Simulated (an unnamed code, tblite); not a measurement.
Forces on BC₅ at its PBE-D4/def2-SVP geometry. The state is a doublet with charge 0.

The xTB rows come from tblite. Another isomer (doublet) lies 2.64 eV lower at PBE0-D4/def2-TZVP; other spin states weren't run for this one.

GFN1-xTB (tblite), largest force 3.04 eV/Å:

```xyz
6
positions Å, forces eV/Å
B    -0.977    2.055    0.961    0.447   -0.281   -0.549
C     0.142   -1.427    0.046   -0.028   -2.254    0.412
C     0.687    0.984   -1.077   -0.585   -0.440    0.853
C    -0.150    1.216   -0.001    0.011   -0.379    0.048
C     0.246   -0.146   -0.303   -0.008    0.405   -0.059
C     0.052   -2.682    0.374    0.163    2.950   -0.705
```

GFN2-xTB (tblite), largest force 3.60 eV/Å:

```
B 1.773 -1.738 -2.072
C -0.084 -1.296 0.327
C 0.213 -0.374 -0.221
C -2.075 1.551 2.505
C 0.024 -0.368 0.026
C 0.148 2.226 -0.565
```

PBE-D4/def2-TZVP (unnamed code), largest force 0.63 eV/Å:

```
B 0.081 -0.084 -0.094
C -0.009 -0.080 0.027
C -0.202 -0.027 0.275
C 0.155 -0.195 -0.174
C -0.070 -0.218 0.125
C 0.045 0.605 -0.160
```

Wall time with 6 atoms in the input: PBE-D4/def2-TZVP single point in the unnamed code, 3.3 s on 4 threads, on Intel Xeon Platinum 8488C. The hosts were shared, and the unnamed code was a development build.
